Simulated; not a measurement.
Kinetic energies: the exact non-interacting value of the Kohn-Sham orbitals and orbital-free approximations, as 100 (|E| - |E exact|)/|E exact|, negative where the magnitude is too small. Species: Cs+ [Xe]; Cn [Rn] 5f14 6d10 7s2; K [Ar] 4s1. Method: non-relativistic Kohn-Sham, r2SCAN, spin-polarised, spherical densities, point nucleus; meta-GGA in the generalised Kohn-Sham scheme; computed with a radial shooting solver on a logarithmic mesh with Libxc functionals. Every spin shell is full or empty, so the densities are truly spherical. Functionals are evaluated on that one density, not self-consistently.

\begin{tabular}{lrrr}
functional & Cs+ & Cn & K \\ \hline
exact (hartree) & 7553.89 & 40936.9 & 599.263 \\
Thomas-Fermi & -5.16 & -4.13 & -6.96 \\
von Weizsacker & -59.70 & -68.39 & -42.45 \\
TF + vW & +35.14 & +27.48 & +50.59 \\
TF + vW/5 & +2.90 & +2.19 & +4.55 \\
APBEK & +0.10 & +0.06 & +0.28 \\
revAPBEK & +0.27 & +0.17 & +0.60 \\
Thakkar & -0.61 & -0.86 & -0.12 \\
Pearson & -0.90 & -0.73 & -1.38 \\
LKT & +18.50 & +14.04 & +28.57 \\
Ernzerhof & -0.42 & -0.44 & -0.02 \\
\end{tabular}

Cost: 3 timed runs behind this took 0.13 to 0.26 s of wall time each, on one thread (processor not recorded).
